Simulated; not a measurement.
[In(NMe2)H3]- (C₂H₉InN⁻). Total charge -1; triplet. Geometry PBE0-D4/def2-SVPD, that of the charge -1 singlet; atoms count from 1.

```xyz
13

In    1.328   -1.321   -0.349
N    -0.207    0.209   -0.375
C     0.166    1.494    0.117
C    -1.493   -0.173    0.107
H    -0.560    2.285   -0.191
H     1.154    1.792   -0.271
H     0.223    1.561    1.236
H    -1.785   -1.160   -0.289
H    -1.567   -0.238    1.225
H    -2.286    0.551   -0.201
H     2.726   -0.588   -1.167
H     0.617   -2.708   -1.205
H     1.682   -1.705    1.365
```

In the def2 sets In takes a core potential; there is no spin–orbit coupling. The highest occupied level of the charge -1 triplet lies above zero (up to 1.55 eV). By energy differences it is unbound by 0.58 eV (vertical, to the charge 0 doublet, at PBE0-D4/def2-TZVPD) and held by the finite basis. At PBE0-D4/def2-TZVPD a singlet of charge -1 lies 3.32 eV below the triplet at the same geometry.

**Question.** Estimate the Mulliken populations from the PBE0/def2-TZVPD orbitals of the program.

**Answer.** 
```
atom  charge (e)  spin (α − β)
 In1       -1.01          1.28
  N2        1.40         -0.47
  C3       -1.49          0.79
  C4       -1.48          0.78
  H5        0.61         -0.29
  H6        0.17          0.05
  H7        0.33          0.01
  H8        0.17          0.06
  H9        0.33          0.01
 H10        0.61         -0.29
 H11       -0.23          0.00
 H12       -0.23          0.00
 H13       -0.20          0.07
```
Mulliken values and Mayer orders depend strongly on the basis. With diffuse functions, as here, like atoms can get unlike values, and bond orders can come out too low or too high.

**Question.** Where does the spin sit?

**Answer.** Summed by element: In 1.28, N -0.47, C 1.57, H -0.38, of 2 unpaired in all. Largest on single atoms: In1 1.28, C3 0.79, C4 0.78.
